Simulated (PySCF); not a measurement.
Several orderings of computed values.

All species are isolated and taken at one optimised geometry, non-relativistic unless stated; the electronic structure was computed with PySCF and density fitting.

The conformers computed, where there is a choice (atom-mapped SMILES and torsion angles):
- `[CH2:1]=[CH:2][B:3]([PH2:4])[Cl:5]`: C1–C2–B3–P4 8°, H–P4–B3–C2 49°, H–P4–B3–C2 147°
- `[CH2:1][CH2:2][S:3][C@H:4]([CH3:5])[CH2:6][CH3:7]`: C1–C2–S3–C4 -61°, C2–S3–C4–C5 -65°, S3–C4–C6–C7 -175°
- `[CH3:1][CH:2][S:3][C@H:4]([CH3:5])[CH2:6][CH3:7]`: C1–C2–S3–C4 171°, C2–S3–C4–C5 -72°, S3–C4–C6–C7 -65°

(1) Rank by dipole moment, lowest first (PBE0-D3(BJ)/def2-SVP).
A. `C(#CCCl)C#C`
B. `[CH2]CS[C@H](C)CC` [radical]
C. `[PH](B)[GeH3]`
D. `C=CB(P)Cl`
E. `C#C[C@H]1C=C1Cl`

(2) Rank by smallest rotational constant, lowest first (PBE0-D3(BJ)/def2-SVP).
A. `[CH2]CS[C@H](C)CC` [radical]
B. `B[PH][GeH3]`
C. `C[CH]S[C@H](C)CC` [radical]
D. `C=CB(P)Cl`
E. `ClC(C#C)C#C`
F. `FC(F)[SiH3]`
G. `C#CC#CCCl`

(3) By how much do the two ends of that ranking differ?

## Answers

(1) E (0.92 D), C (1.15 D), B (1.41 D), A (1.58 D), D (1.74 D).

(2) G (0.916 GHz), C (0.981 GHz), A (1.082 GHz), D (1.393 GHz), E (1.526 GHz), B (2.223 GHz), F (3.150 GHz).

(3) By 2.234 GHz, between `FC(F)[SiH3]` and `C#CC#CCCl`.

Timing: 8 timed runs behind this (PBE0-D3(BJ)/def2-SVP geometry optimisation; inputs of 8 to 20 atoms) took 9.8 s to 2.9 min of wall time each (median 25 s), on one thread of Arm Neoverse V1 (where recorded). Some hosts were shared, so the times are rough.
